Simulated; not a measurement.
All-electron atom: Md LXXVII in [Ar] 3d6 6p1 (not the ground configuration).

All-electron calculation, scalar-relativistic Kohn-Sham, BLYP, spin-polarised, spherical densities, finite nucleus; open shells are filled with parallel spins first (spin-orbit coupling, left out, can overturn this in heavy ions); Fermi nuclear charge, rms radius 5.89 fm (estimated from 0.836 A^(1/3) + 0.57 fm). Program: a radial shooting solver on a logarithmic mesh with Libxc functionals.

Energy parts (hartree):
total: -29054.9222
kinetic: 36981.4559
electron-nucleus: -69041.0444
Hartree: 3332.9157
exchange-correlation: -328.2494

Orbitals (lengths in bohr, moments of r in powers of bohr; <r^-3> diverges for s and p1/2; r(90%) holds 90 % of the orbital's charge):
| orbital | occ. | eigenvalue (hartree) | <r^4> | <1/r> | <r^-3> | r(90%) |
|---|---|---|---|---|---|---|
| 1s up | 1 | -5598.319 | 1.169e-07 | 146.8 | - | 0.0221 |
| 1s down | 1 | -5598.286 | 1.169e-07 | 146.8 | - | 0.0221 |
| 2s up | 1 | -1262.818 | 0.00001495 | 34.79 | - | 0.0774 |
| 2s down | 1 | -1261.915 | 0.00001492 | 34.82 | - | 0.0774 |
| 2p up | 3 | -1054.546 | 0.00001501 | 27.38 | 72130 | 0.0774 |
| 2p down | 3 | -1053.720 | 0.00001497 | 27.40 | 72250 | 0.0774 |
| 3s up | 1 | -472.8654 | 0.0004627 | 13.16 | - | 0.182 |
| 3s down | 1 | -471.6183 | 0.0004646 | 13.13 | - | 0.182 |
| 3p up | 3 | -414.6214 | 0.0005657 | 11.12 | 19890 | 0.192 |
| 3p down | 3 | -413.4428 | 0.0005687 | 11.10 | 19810 | 0.192 |
| 3d up | 5 | -375.7361 | 0.0004102 | 10.19 | 2043 | 0.178 |
| 3d down | 1 | -374.2789 | 0.0004136 | 10.17 | 2038 | 0.178 |
| 6p up | 1 | -91.61531 | 0.2365 | 2.426 | 2093 | 0.844 |

The highest occupied level is 6p up at -2493.0 eV. Summed over all electrons, <r^2> = 0.6912 bohr^2, which gives a Langevin (diamagnetic) susceptibility term of -0.547 x 10^-6 cm^3/mol. Spin moment in Bohr magnetons: 5. The electron density at the nucleus is 1.484e+07 e/bohr^3 (large components only). The spin density at the nucleus is -554 e/bohr^3 (1s -110, 2s -1339, 3s 895). The density falls to 0.001 e/bohr^3 at r = 1.17 bohr.

Time and hardware: the run behind this needed 0.28 s (wall time) on one thread (processor not recorded).
